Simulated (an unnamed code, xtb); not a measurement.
One start relaxed at several levels (xtb for GFN2-xTB, else the unnamed code in def2-TZVP; the unnamed code runs restricted): C2H8NSi (charge +1), drawn as C1[NH2+]C[SiH2]1.

```xyz
12

C      0.9047    -0.5903    -0.1929
Si     0.0619     0.7729    -1.1327
C     -0.9166     0.4412     0.4114
N     -0.0502    -0.6260     0.9174
H      1.9209    -0.2903     0.1448
H      0.9090    -1.5435    -0.7656
H     -0.6098     0.3015    -2.3527
H      0.7977     2.0449    -1.0862
H     -0.9267     1.3225     1.0896
H     -1.9386     0.0693     0.1791
H      0.4015    -0.3595     1.8237
H     -0.5539    -1.5427     0.9642
```
Charge +1, spin multiplicity 1.

The start has about C2v symmetry, which a relaxation tends to keep; saddle points are then followed down their imaginary modes, and whether a run stops on one can hang on numerical noise. Bonds are judged by distance (1.2 times the sum of covalent radii, 1.32 for bridging hydrogen, 1.5 where pieces are held stiffly; atoms across a flat four-ring of two O, N, S or halogen bridges, and doubly bridged s-block atoms, are not joined).

| level | first stationary point | lowering from it (kcal/mol) | final structure | point group | C–N bonds (Å) | C–Si bonds (Å) | C–H bonds (Å) | lowest mode (cm⁻¹) | rough cost (core-s, shared machine) |
|---|---|---|---|---|---|---|---|---|---|
| GFN2-xTB | first-order saddle, 62i cm⁻¹ | 0.1 | same bonds | Cs | 1.494 | 1.952 | 1.087 to 1.088 | 84 | - |
| PBE-D3(BJ) | first-order saddle, 94i cm⁻¹ | 0.3 | same bonds | Cs | 1.536 | 1.931 | 1.095 to 1.097 | 126 | 600 |

GFN2-xTB: Another start of this set ends 32.6 kcal/mol lower at this level (C[N+](C)=[SiH2]; C2v).
PBE-D3(BJ): Another start of this set ends 24.5 kcal/mol lower at this level (CC[SiH]=[NH2+]; C1).
